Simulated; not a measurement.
Reactions of `C=C[CH2][GaH][Cl]`.

Program: an electronic-structure code. Geometries: PBE0-D4/def2-TZVP. ΔE: electronic, gas phase. CBS: MP2 limit from def2 TZ/QZ plus the TZ coupled-cluster correction, frozen cores. This one scheme is used for every species. DFT in def2-TZVPP. For Br, Ga, Ge, Se outer-core shells are correlated without core-valence functions, which leaves a few kJ/mol of doubt a bond. Scalar relativity is left out up to krypton. One conformer a species, not always the lowest.

```json
{"reaction": "`C=C[CH2][GaH][Cl]` + `[GeH3][SeH]` → `C=C[Se][GeH3]` + `[CH3][GaH][Cl]`", "CCSD(T)/CBS(def2) (kJ/mol)": "5"}
{"reaction": "`C=C[CH2][GaH][Cl]` + H–F → `[F][GaH][Cl]` + `C=CC`", "CCSD(T)/CBS(def2) (kJ/mol)": "?"}
{"reaction": "`C=C[CH2][GaH][Cl]` + `COC=O` → `C=CC(=O)OC` + `[CH3][GaH][Cl]`", "CCSD(T)/CBS(def2) (kJ/mol)": "?"}
{"reaction": "`C=C[CH2][GaH][Cl]` + `[SiH3][SeH]` → `[SiH3][Se][GaH][Cl]` + `C=CC`", "CCSD(T)/CBS(def2) (kJ/mol)": "-118"}
{"reaction": "`C=C[CH2][GaH][Cl]` + H–F → `C=CCF` + `[Cl][GaH2]`", "CCSD(T)/CBS(def2) (kJ/mol)": "91"}
{"reaction": "`C=C[CH2][GaH][Cl]` + `N=C=O` → `O=C=[N][GaH][Cl]` + `C=CC`", "CCSD(T)/CBS(def2) (kJ/mol)": "-88"}
{"reaction": "`C=C[CH2][GaH][Cl]` + HBr → `[Cl][GaH][Br]` + `C=CC`", "CCSD(T)/CBS(def2) (kJ/mol)": "?"}
{"reaction": "`C=C[CH2][GaH][Cl]` + `N[SiH3]` → `C=CCN[SiH3]` + `[Cl][GaH2]`", "CCSD(T)/CBS(def2) (kJ/mol)": "75"}
{"reaction": "`C=C[CH2][GaH][Cl]` + CH₄ → `C[CH2][GaH][Cl]` + `C=C`", "CCSD(T)/CBS(def2) (kJ/mol)": "28"}
```

Question: Fill in the missing values. (An estimate is asked.)

Answer: the program gave: `C=C[CH2][GaH][Cl]` + H–F → `[F][GaH][Cl]` + `C=CC`: -85.3 kJ/mol; `C=C[CH2][GaH][Cl]` + `COC=O` → `C=CC(=O)OC` + `[CH3][GaH][Cl]`: -31.1 kJ/mol; `C=C[CH2][GaH][Cl]` + HBr → `[Cl][GaH][Br]` + `C=CC`: -131.5 kJ/mol.

Largest T1 diagnostic: 0.018, for `N=C=O`.

Wall-clock times of runs on species here (2 to 14 atoms): PBE0-D4/def2-TZVPP single point (22 runs), 0.15 to 8.1 s each on 2 to 4 threads; PBE0-D4/def2-TZVP vibrational analysis (22 runs), 1.2 s to 4.2 min each on 2 to 4 threads, plus one NVIDIA H100 GPU for one of the runs. They ran on various AMD EPYC and Arm Neoverse processors (where recorded). Some hosts and some GPUs were shared with other jobs. The program was a development build.
